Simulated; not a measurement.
Results of a calculation; reference values are marked as such.
Question: The meitnerium ion Mt2+ is in [Rn] 5f14 6d(3/2: 4, 5/2: 1) 7s2. Level of theory: Dirac Kohn-Sham, relativistic LDA (MacDonald-Vosko exchange, VWN5 correlation), spin-unpolarised, spherical densities, finite nucleus; Fermi nuclear charge, rms radius of each element as measured or else 0.836 A^(1/3) + 0.57 fm (a radial shooting solver on a logarithmic mesh with Libxc functionals). Sub-shells are occupied by j as written (lower j first in brackets). One electron is removed from 6d3/2, 6d5/2, 6p3/2, 7s1/2 in turn, with full relaxation. Which removal costs least, and what does each cost?

Answer: 7s1/2 30.035 eV; 6d5/2 30.199 eV; 6d3/2 33.071 eV; 6p3/2 71.671 eV. The 7s1/2 electron leaves first.

Timing: 5 timed runs behind this took 0.15 to 0.17 s of wall time each (median 0.15 s), on one thread (processor not recorded).
